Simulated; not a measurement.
Spin states of CsBr, started from a rough parent molecule geometry. Each multiplicity (1, 3) was relaxed separately, from its own r2SCANh/def2-TZVP with def2 ECPs geometry; that of the singlet:

```xyz
2

Cs    -1.0694    -0.7313    -0.8651
Br     1.0694     0.7313     0.8651
```

Charge 0. Energies are electronic, without zero-point terms. Runs at multiplicity 5 are not shown (unconverged, doubtful or too high), so this orders the listed states alone. The multiplicity alone is fixed; the spatial state is the one that the search reached.

Results with frozen-core CCSD(T)/def2-TZVP with def2 ECPs (restricted for the singlet, unrestricted otherwise):

```
state    ΔE (kcal/mol)  <S²> of the reference  point group                                            bonding  Hessian
-------  -------------  ---------------------  -----------  -------------------------------------------------  -------
singlet            0.0                   0.00          C∞v                                         same bonds  minimum
triplet           89.1                   2.01          C∞v  separated Cs + Br (closest contact Cs···Br 4.8 Å)  minimum
```

- singlet: Bonds (Å): Cs1–Br2 3.161.
- triplet: Shortest distance (Å): Cs1···Br2 4.77.

Frozen orbitals beyond the core potentials: 9. Spin–orbit coupling is left out, which matters for heavy atoms.
triplet: Which piece holds the spin is not read from the run.
